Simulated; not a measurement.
Calculated with an electronic-structure code (gas phase, PBE0-D4/def2-TZVP geometries, no zero-point term in ΔE). CCSD(T)/CBS adds triple-zeta CCSD(T) − MP2 to the extrapolated MP2 energy (def2 sets, frozen cores). This one scheme is used for every species. Functionals use def2-TZVPP. For Br outer-core shells are correlated without core-valence functions, which leaves a few kJ/mol of doubt a bond. Scalar relativity is left out up to krypton. Close contacts that the SMILES don't draw, and that count in the energies: Br···B 2.28 Å in `BC(F)Br`.

`BC(F)Br` + H₂ → `FCBr` + BH₃  (hydrogenolysis of a C–B bond)

`BC(F)Br`:

Cartesian coordinates in Å:
```
B -0.419 -0.292 0.703
C 0.335 0.538 -0.362
F 1.650 0.736 -0.285
Br -0.070 -1.220 -1.345
H -1.598 -0.151 0.789
H 0.225 -0.908 1.493
H -0.124 1.297 -0.993
```

H₂:

Cartesian coordinates in Å:
```
H 0.282 -0.162 -0.183
H -0.282 0.162 0.183
```

`FCBr`:

```xyz
5

F    -0.915   -0.967    0.348
C    -0.117    0.092    0.086
Br    1.437   -0.457   -0.927
H    -0.654    0.815   -0.525
H     0.248    0.517    1.019
```

BH₃:

Cartesian coordinates in Å:
```
B 0.000 0.000 0.000
H -0.173 0.238 1.157
H 0.487 0.825 -0.712
H -0.313 -1.063 -0.444
```

```csv
level,ΔE (kcal/mol),difference from CCSD(T)/CBS
PBE0-D4,4.9,2.2
r2SCANh-D4,5.5,2.8
BHLYP-D4,-1.0,-3.7
B2PLYP,1.4,-1.3
PBE-QIDH,2.9,0.2
PBE,7.1,4.4
r2SCANh,5.2,2.5
BHLYP,-2.5,-5.2
CAM-B3LYP,-0.1,-2.8
HF/def2-SVP,-9.6,-12.3
CCSD/def2-SVP,-0.4,-3.1
CCSD(T)/def2-SVP,1.7,-1.0
SCS-MP2/def2-TZVPP,0.3,-2.4
MP2/def2-QZVPP,3.7,1.0
HF/CBS(def2),-10.1,-12.8
CCSD/CBS(def2),0.2,-2.5
CCSD(T)/CBS,2.7,0
```

Largest T1 diagnostic among the species: 0.011.

Leaving LDA and LC-ωPBE aside and taking each functional with its dispersion term where it has one, the values, not all of them listed here, spread over 9.2 kcal/mol, from BHLYP-D4 to PBE-D4. LDA lies +4.9 kcal/mol from PBE without D4. At CCSD(T), def2-SVP lies −1.0 kcal/mol from the extrapolated value and def2-TZVPP −0.6 kcal/mol.

CCSD(T)/CBS has its own doubt, a few kJ/mol and more with outer-core shells, so smaller differences from it don't rank the levels.

Wall times of runs on species here (2 to 7 atoms): CCSD(T)/def2-SVP single point (4 runs), 0.1 to 5.5 s each; PBE0-D4/def2-TZVPP single point (4 runs), 0.05 to 3.5 s each; r2SCANh-D4/def2-TZVPP single point (4 runs), 0.2 to 6 s each; CCSD(T)/def2-TZVPP single point (4 runs), 0.1 s to 1.7 min each; PBE0-D4/def2-TZVP relaxation (4 runs), 0.15 to 39 s each; MP2/def2-QZVPP single point (2 runs), 5.5 to 22 s each. They ran on 2 threads of Arm Neoverse V1 (where recorded). Some hosts were shared with other jobs. The program was a development build.
